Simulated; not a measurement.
Reactions of C3H9Cl3SiSn (`C[Si](C)(C)[Sn]([Cl])([Cl])[Cl]`).

Gas-phase electronic energies from the program, PBE0-D4/def2-TZVP geometries. CBS: MP2 limit from def2 TZ/QZ plus the TZ coupled-cluster correction, frozen cores. This one scheme is used for every species, atoms too. For atomizations the MP2-based limit and the directly extrapolated one differ by several kJ/mol either way, and by 10 to 25 for some Ge, Se and Sn compounds, so smaller differences from it don't rank the levels. No spin–orbit coupling; open shells (•) take unrestricted orbitals. Spin–orbit coupling would lower the free atoms: a little for C, Cl, Si; strongly for Sn. Elements past krypton have def2 core potentials. For Ge, Sn outer-core shells are correlated without core-valence functions, so the limit isn't a true one: a few kJ/mol of doubt a bond, and 10 to 20 or more in all where bonds break to atoms. Scalar relativity is left out up to krypton. Each species was taken in one conformer, which may not be the lowest.

(1) Order these by ΔE at CCSD(T)/CBS, lowest first. (An estimate is asked.)
A. `C[Si](C)(C)[Sn]([Cl])([Cl])[Cl]` → `C[Si]C` + `[CH3][Sn]([Cl])([Cl])[Cl]`
B. `C[Si](C)(C)[Sn]([Cl])([Cl])[Cl]` → 3 C• + 3 Cl• + 9 H• + Si• + Sn•
C. `C[Si](C)(C)[Sn]([Cl])([Cl])[Cl]` + `[SiH3][NH][GeH3]` → `C[Si](C)(C)[N]([SiH3])[GeH3]` + `[Cl][SnH]([Cl])[Cl]`
D. `C[Si](C)(C)[Sn]([Cl])([Cl])[Cl]` + `COCBCl` → `C[Si](C)(C)CBCl` + `C[O][Sn]([Cl])([Cl])[Cl]`
E. `C[Si](C)(C)[Sn]([Cl])([Cl])[Cl]` + `CC(C)[NH][Al]([F])[F]` → `CC(C)[NH][Sn]([Cl])([Cl])[Cl]` + `C[Si](C)(C)[Al]([F])[F]`
F. `C[Si](C)(C)[Sn]([Cl])([Cl])[Cl]` + `BN[SiH2]C` → `BN([SiH2]C)[Si](C)(C)C` + `[Cl][SnH]([Cl])[Cl]`
G. `C[Si](C)(C)[Sn]([Cl])([Cl])[Cl]` + `C[O][GeH2][CH3]` → `C[O][GeH2][CH2][Si](C)(C)C` + `[Cl][SnH]([Cl])[Cl]`
H. `C[Si](C)(C)[Sn]([Cl])([Cl])[Cl]` + `CCl` → chlorotrimethylsilane + `[CH3][Sn]([Cl])([Cl])[Cl]`

Largest T1 diagnostic: 0.012, for `C[O][Sn]([Cl])([Cl])[Cl]`.

## Answers

(1) H (-125.1 kJ/mol), D (-69.9 kJ/mol), C (-7.9 kJ/mol), F (+10.6 kJ/mol), G (+58.5 kJ/mol), E (+137.5 kJ/mol), A (+292.0 kJ/mol), B (+6063.7 kJ/mol).

Wall-clock times of runs on species here (5 to 24 atoms): PBE0-D4/def2-TZVP relaxation (18 runs), 6.5 to 69 s each on 2 to 6 threads, plus one NVIDIA H100 GPU for 8 of the runs; PBE0-D4/def2-TZVP vibrational analysis (12 runs), 16 s to 4.7 min each on 2 to 4 threads, plus one NVIDIA H100 GPU for 2 of the runs. They ran on various AMD EPYC, Arm Neoverse and Intel Xeon processors (where recorded). Some hosts and some GPUs were shared with other jobs. The program was a development build.
